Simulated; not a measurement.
The osmium ion Os2+, 74 electrons, occupied as [Kr] 4d10 4f14 5s2 5p5.5 5d6.5 (fractional occupations, a model configuration).

Calculated with a radial shooting solver on a logarithmic mesh with Libxc functionals: scalar-relativistic Kohn-Sham, exchange-only PBE, spin-polarised, spherical densities, finite nucleus; open shells are filled with parallel spins first (spin-orbit coupling, left out, can overturn this in heavy ions); Fermi nuclear charge, rms radius 5.4126 fm.

Energy parts (hartree):
| part | energy |
|---|---|
| total | -17244.5332 |
| kinetic | 19109.8783 |
| electron-nucleus | -42690.1245 |
| Hartree | 6668.8762 |
| exchange | -333.1632 |

Orbitals (lengths in bohr, moments of r in powers of bohr; r(90%) holds 90 % of the orbital's charge):
orbital  occ.  eigenvalue (hartree)  r(90%)      <r^2>
1s up       1             -2714.507  0.0323  0.0004336
1s down     1             -2714.505  0.0323  0.0004336
2s up       1             -473.3222   0.116   0.006643
2s down     1             -473.3135   0.116   0.006643
2p up       3             -412.3491   0.110   0.005532
2p down     3             -412.3413   0.110   0.005532
3s up       1             -110.6301   0.284    0.04300
3s down     1             -110.6265   0.284    0.04300
3p up       3             -92.71882   0.291    0.04388
3p down     3             -92.71466   0.291    0.04388
3d up       5             -72.67813   0.273    0.03637
3d down     5             -72.67149   0.273    0.03637
4s up       1             -23.84280   0.620     0.2105
4s down     1             -23.83312   0.620     0.2105
4p up       3             -17.96581   0.667     0.2400
4p down     3             -17.95645   0.667     0.2400
4d up       5             -10.66195   0.732     0.2769
4d down     5             -10.65063   0.731     0.2765
5s up       1              -4.02448    1.44      1.139
5s down     1              -3.93761    1.43      1.125
4f up       7              -2.54881   0.912     0.3842
5p up       3              -2.53355    1.70      1.543
4f down     7              -2.52861   0.903     0.3779
5p down   2.5              -2.42723    1.69      1.528
5d up       5              -0.87040    2.59      3.307
6s up       0              -0.77644    3.78      7.676
5d down   1.5              -0.75653    2.70      3.528
6s down     0              -0.70743    3.94      8.297
6p up       0              -0.51395    4.78      12.26
6p down     0              -0.47075    5.01      13.43

The highest occupied level is 5d down at -20.586 eV. The configuration is held as typed, so some empty levels lie below it. The spin density at the nucleus is -21.83 e/bohr^3 (1s -0.92, 2s -1.46, 3s 0.47, 4s 2.07, 5s -22.00). Spin moment in Bohr magnetons: 4. The electron density at the nucleus is 1.789e+06 e/bohr^3 (large components only). Summed over all electrons, <r^2> = 43.27 bohr^2, which gives a Langevin (diamagnetic) susceptibility term of -34.3 x 10^-6 cm^3/mol. The density falls to 0.001 e/bohr^3 at r = 3.70 bohr.

Timing: the run behind this took 0.3 s of wall time on one thread (processor not recorded).
